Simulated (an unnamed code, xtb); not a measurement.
One start, two levels: C2H6Si3, drawn as [SiH3][Si][Si]1=CC1.

```xyz
11

Si     0.0307     2.1699    -1.6860
C      0.9030    -1.6018     1.3575
C     -0.5778    -1.7920     1.5259
Si    -0.2283    -0.9733     0.1182
Si    -0.7330     0.0744    -1.7870
H      1.4888     2.1479    -1.4974
H     -0.5986     2.8631    -0.5522
H     -0.2946     2.8726    -2.9361
H      1.9151    -1.7415     1.7204
H     -1.0063    -1.1736     2.3410
H     -0.8991    -2.8457     1.3957
```
Charge 0, spin multiplicity 1.

With GFN2-xTB as run in xtb the first stationary point (minimum) lies 43.5 kcal/mol below the start; the intended bonds are there; point group C1.

Problem. What does PBE0/def2-TZVP, restricted (unnamed code) give from the same start?

Solution. A different structure: the first stationary point (very flat minimum (lowest mode 11 cm⁻¹; its symmetry is not resolved)) lies 77.9 kcal/mol below the start; it rearranges (lost C3–Si4; formed Si1–Si4, Si4–H6); point group C1.
Bond lengths (Å): Si1–Si4 2.369, Si1–Si5 2.371, Si1–H6 1.616, Si1–H7 1.491, Si1–H8 1.490, C2–C3 1.334, C2–Si4 1.847, C2–H9 1.087, C3–H10 1.086, C3–H11 1.086, Si4–Si5 2.156, Si4–H6 1.780; angles (°): Si4–Si1–Si5 54.1, Si4–Si1–H6 48.7, Si4–Si1–H7 121.9, Si4–Si1–H8 121.9, Si5–Si1–H6 102.8, Si5–Si1–H7 122.1, Si5–Si1–H8 121.7, H6–Si1–H7 98.3, H6–Si1–H8 98.5, H7–Si1–H8 107.2, C3–C2–Si4 121.9, C3–C2–H9 119.4, Si4–C2–H9 118.7, C2–C3–H10 122.3 (the first ones only). PBE0: Another start of this set ends 23.3 kcal/mol lower at this level (bonds 3 C–H, 4 C–Si, 3 H–Si, 2 Si–Si; C1). Bonds are judged by distance (1.2 times the sum of covalent radii, 1.32 for bridging hydrogen, 1.5 where pieces are held stiffly; atoms across a flat four-ring of two O, N, S or halogen bridges, and doubly bridged s-block atoms, are not joined).
